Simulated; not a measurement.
Consider the ligand exchange at the Si–C bond: `C=C[SiH](C)O` + silanol → `C[SiH](O)O[SiH3]` + ethylene.

Calculated with an electronic-structure code (gas phase, PBE0-D4/def2-TZVP geometries, no zero-point term in ΔE). CCSD(T)/CBS adds triple-zeta CCSD(T) − MP2 to the extrapolated MP2 energy (def2 sets, frozen cores). This one scheme is used for every species. Functionals use def2-TZVPP. B3LYP here is the variant with VWN-RPA as its local correlation; programs differ in this. One conformer a species, not always the lowest.

| level | ΔE (kcal/mol) | difference from CCSD(T)/CBS |
| --- | --- | --- |
| r2SCAN-D4 | -31.1 | 0.4 |
| PBE0-D4 | -29.5 | 2.0 |
| B3LYP-D4 | -32.0 | -0.5 |
| ωB97X-V | -31.2 | 0.3 |
| ωB97M-V | -31.2 | 0.3 |
| B2PLYP | -32.0 | -0.5 |
| PBE0 | -29.4 | 2.1 |
| HF/def2-TZVPP | -35.9 | -4.4 |
| MP2/def2-TZVPP | -31.2 | 0.3 |
| CCSD/def2-TZVPP | -32.1 | -0.6 |
| HF/def2-QZVPP | -36.4 | -4.9 |
| MP2/def2-QZVPP | -31.4 | 0.1 |
| SCS-MP2/def2-QZVPP | -32.2 | -0.7 |
| HF/CBS(def2) | -36.4 | -4.9 |
| MP2/CBS(def2) | -31.3 | 0.2 |
| CCSD/CBS(def2) | -32.2 | -0.7 |
| CCSD(T)/CBS | -31.5 | 0 |

Largest T1 diagnostic among the species: 0.011.

In def2-TZVPP, CCSD(T) changes the Hartree–Fock value by +4.5 kcal/mol (the triples alone add +0.7 kcal/mol) and MP2 changes it by +4.7 kcal/mol. From PBE to PBE0 (25 % exact exchange), in def2-TZVPP and without D4, ΔE moves by −1.4 kcal/mol.

CCSD(T)/CBS has its own doubt, a few kJ/mol and more with outer-core shells, so smaller differences from it don't rank the levels.

Wall-clock times of runs on species here (6 to 13 atoms): PBE0-D4/def2-TZVPP single point (4 runs), 0.5 to 5.5 s each on 2 to 4 threads, plus one NVIDIA H100 GPU for one of the runs; PBE0-D4/def2-TZVP relaxation (4 runs), 2.9 to 52 s each on 2 to 4 threads, plus one NVIDIA H100 GPU for one of the runs. The processor was AMD EPYC 7R13 (where recorded). Some hosts and some GPUs were shared, and the program was a development build.
